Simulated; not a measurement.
Nd+, 59 electrons, occupied as [Kr] 4d10 4f4 5s2 5p5.5 6s1 5d0.5 (fractional occupations, a model configuration).

All-electron calculation, scalar-relativistic Kohn-Sham, r2SCAN, spin-polarised, spherical densities, finite nucleus; open shells are filled with parallel spins first (spin-orbit coupling, left out, can overturn this in heavy ions); meta-GGA in the generalised Kohn-Sham scheme; Fermi nuclear charge, rms radius 4.9123 fm. Program: a radial shooting solver on a logarithmic mesh with Libxc functionals.

Energy parts (eV):
total: -261884.82
kinetic: 278715.92
electron-nucleus: -635617.17
Hartree: 101073.88
exchange-correlation: -6057.45

Orbitals (lengths in bohr, moments of r in powers of bohr; r(max) is where P^2 peaks):
orbital	occ.	eigenvalue (eV)	r(max)
1s up	1	-43474.58	0.01510
1s down	1	-43474.52	0.01510
2s up	1	-7057.436	0.08545
2s down	1	-7057.425	0.08545
2p up	3	-6306.409	0.06893
2p down	3	-6306.370	0.06893
3s up	1	-1544.468	0.2434
3s down	1	-1543.097	0.2434
3p up	3	-1306.289	0.2385
3p down	3	-1304.902	0.2384
3d up	5	-975.9137	0.1964
3d down	5	-974.8013	0.1963
4s up	1	-317.5814	0.5655
4s down	1	-313.6981	0.5652
4p up	3	-239.2087	0.5901
4p down	3	-235.2496	0.5897
4d up	5	-127.4199	0.6191
4d down	5	-123.3159	0.6184
5s up	1	-49.7828	1.317
5s down	1	-46.7855	1.331
5p up	3	-30.6204	1.487
5p down	2.5	-28.1091	1.505
4f up	4	-9.8022	0.6620
6s up	1	-9.0642	3.506
5d up	0.5	-8.3385	2.091
4f down	0	-5.8186	0.6628
6p up	0	-5.6119	4.184

The highest occupied level is 5d up at -8.338 eV. The density falls to 0.001 e/bohr^3 at r = 4.68 bohr. The electron density at the nucleus is 4.722e+05 e/bohr^3 (large components only). Spin moment in Bohr magnetons: 6. The spin density at the nucleus is 27.55 e/bohr^3 (1s -0.11, 2s 0.00, 3s -6.67, 4s -0.30, 5s 10.06, 6s 24.56).

Timing: the calculation behind this took 0.24 s (wall time) on one thread (processor not recorded).
